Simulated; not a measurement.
Geometry optimisation, RKS B3LYP-D4/def2-SVP.

The input (input.yaml):

```yaml
crystal:
  periodic: [false, false, false]
  atoms:
    - { symbol: B, position_ang: [-0.1483, 1.2166, -0.9184] }
    - { symbol: B, position_ang: [0.3935, -0.2003, -0.413] }
    - { symbol: C, position_ang: [-0.1525, -0.8343, 0.9329] }
    - { symbol: F, position_ang: [1.4636, -0.8771, -1.2069] }
    - { symbol: H, position_ang: [0.1936, 1.7241, -1.9594] }
    - { symbol: H, position_ang: [-1.0084, 1.848, -0.2902] }
    - { symbol: H, position_ang: [0.30358, -1.75698, 1.14043] }
    - { symbol: H, position_ang: [-1.28583, -0.92083, 0.83281] }
    - { symbol: H, position_ang: [-0.00614, -0.11966, 1.78792] }
basis:
  gaussian: { orbitals: def2-SVP }
hamiltonian:
  xc: b3lyp
  dispersion: d4
relax:
  f_tol: 0.015
  max_steps: 40
```

Run as:

```bash
$ dft run input.yaml --threads 1 --pin off --max-ram 2048MiB --backend cpu --events-out ev --progress --plain --runs-dir out
```

**Question.** Where does it end, and by what steps?

**Answer.** The run converged. The force dipped under the threshold on the way, but the program's further checks kept it going. After 23 steps the energy has fallen by 0.953 eV; H5 moved furthest, 1.13 Å.

| step | energy less start (eV) | largest force component (eV/Å) | accepted |
| --- | --- | --- | --- |
| 0 | 0.0000 | 3.801 | yes |
| 1 | -0.5333 | 2.677 | yes |
| 2 | -0.6612 | 1.125 | yes |
| 3 | -0.6943 | 0.665 | yes |
| 4 | -0.7718 | 0.254 | yes |
| 5 | -0.8287 | 0.260 | yes |
| 6 | -0.8723 | 0.584 | yes |
| 7 | -0.9291 | 0.208 | yes |
| 8 | -0.9490 | 0.081 | yes |
| 9 | -0.9492 | 0.157 | yes |
| 10 | -0.9510 | 0.079 | yes |
| 11 | -0.9518 | 0.049 | yes |
| 12 | -0.9516 | 0.064 | no |
| 13 | -0.9520 | 0.024 | yes |
| 14 | -0.9518 | 0.038 | no |
| 15 | -0.9522 | 0.009 | yes |
| 16 | -0.9524 | 0.040 | yes |
| 17 | -0.9525 | 0.032 | yes |
| 18 | -0.9527 | 0.009 | yes |
| 19 | -0.9528 | 0.023 | yes |
| 20 | -0.9529 | 0.043 | yes |
| 21 | -0.9529 | 0.047 | no |
| 22 | -0.9530 | 0.016 | yes |
| 23 | -0.9530 | 0.005 | yes |

```xyz
9
Properties=species:S:1:pos:R:3
B -0.198 1.261 -1.034
B 0.536 -0.013 -0.200
C -0.232 -0.916 0.837
F 1.838 -0.288 -0.389
H -0.736 1.097 -2.105
H -0.276 2.375 -0.571
H -0.001 -1.982 0.669
H -1.325 -0.785 0.851
H 0.147 -0.669 1.848
```

Whether the end is a true minimum wasn't checked by a vibrational analysis.

Time of the run: 62 s on 1 thread of Arm Neoverse V2, on a shared host, peak memory 0.14 GiB.
